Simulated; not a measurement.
Results of a calculation; reference values are marked as such.
The curium ion Cm25+, configuration [Xe] 4f14 5d3 (the NIST ground configuration). Level of theory: Dirac Kohn-Sham, BLYP, spin-unpolarised, spherical densities, finite nucleus; open shells are shared between the two j in proportion to 2j + 1; Fermi nuclear charge, rms radius 5.8153 fm (a radial shooting solver on a logarithmic mesh with Libxc functionals). Some entries of the table are withheld. Estimate them.

| orbital | occ. | eigenvalue (hartree) | <r> (bohr) | <1/r> (bohr^-1) |
|---|---|---|---|---|
| 1s1/2 | 2 | -4741.028 | 0.01281 | 132.4 |
| 2s1/2 | 2 | -919.1571 | 0.05290 | 33.82 |
| 2p1/2 | 2 | (1) | 0.04253 | 33.83 |
| 2p3/2 | 4 | (2) | 0.05332 | 23.95 |
| 3s1/2 | 2 | -252.3599 | 0.1379 | 12.26 |
| 3p1/2 | 2 | -238.6507 | 0.1291 | 12.18 |
| 3p3/2 | 4 | -197.9957 | 0.1484 | 9.556 |
| 3d3/2 | 4 | -176.2093 | 0.1276 | 9.461 |
| 3d5/2 | 6 | -168.1558 | 0.1332 | 8.956 |
| 4s1/2 | 2 | -82.42768 | 0.2975 | 5.282 |
| 4p1/2 | 2 | -76.11115 | 0.2948 | 5.178 |
| 4p3/2 | 4 | -65.16903 | 0.3316 | 4.280 |
| 4d3/2 | 4 | (3) | 0.3258 | 4.111 |
| 4d5/2 | 6 | (4) | 0.3364 | 3.934 |
| 4f5/2 | 6 | -39.87230 | 0.3193 | 3.697 |
| 4f7/2 | 8 | -39.32376 | 0.3243 | 3.631 |
| 5s1/2 | 2 | -34.74520 | 0.5884 | 2.491 |
| 5p1/2 | 2 | -32.08515 | 0.6020 | 2.401 |
| 5p3/2 | 4 | -28.92728 | 0.6624 | 2.089 |
| 5d3/2 | 1.2 | -24.81437 | 0.6963 | 1.942 |
| 5d5/2 | 1.8 | -24.26030 | 0.7128 | 1.884 |
| 5f5/2 | 0 | -19.28558 | 0.7744 | 1.668 |
| 5f7/2 | 0 | -19.14929 | 0.7814 | 1.650 |
| 6s1/2 | 0 | -19.10759 | 1.025 | 1.394 |
| 6p1/2 | 0 | -17.90796 | 1.060 | 1.342 |
| 6p3/2 | 0 | -16.65703 | 1.142 | 1.209 |

Answer. 
(1) 2p1/2 eigenvalue (hartree): -889.6135
(2) 2p3/2 eigenvalue (hartree): -715.3908
(3) 4d3/2 eigenvalue (hartree): -55.10286
(4) 4d5/2 eigenvalue (hartree): -53.10404

Time and hardware: the run behind this took 0.19 s on one thread (processor not recorded).
